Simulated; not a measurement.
Coulomb parameter of the 6d shell of the bohrium ion Bh3+ in the model configuration [Rn] 5f14 6d3 7p1, as a second difference U = [E(n + 0.25) + E(n - 0.25) - 2 E(n)] / (0.25)^2 with all orbitals relaxed. "Bare": the charge of the atom changes with n. "Screened": the 7p shell takes up the change at fixed total charge, which measures U(6d,6d) + U(7p,7p) - 2 U(6d,7p). All-electron calculation, scalar-relativistic Kohn-Sham, PBE, spin-unpolarised, spherical densities, finite nucleus; Fermi nuclear charge, rms radius 5.97 fm (estimated from 0.836 A^(1/3) + 0.57 fm). Program: a radial shooting solver on a logarithmic mesh with Libxc functionals.

case,configuration,E - E(n) (eV)
start,[Rn] 5f14 6d3 7p1,0.000
bare +0.25,[Rn] 5f14 6d3.25 7p1,-8.098
bare -0.25,[Rn] 5f14 6d2.75 7p1,8.791
screened +0.25,[Rn] 5f14 6d3.25 7p0.75,-2.824
screened -0.25,[Rn] 5f14 6d2.75 7p1.25,2.908

U(bare) = 11.082 eV, U(screened by 7p) = 1.354 eV, against the Slater integral F0(6d,6d) = 13.243 eV with frozen orbitals.

Time and hardware: 5 timed runs behind this took 0.2 s of wall time each, on one thread (processor not recorded).
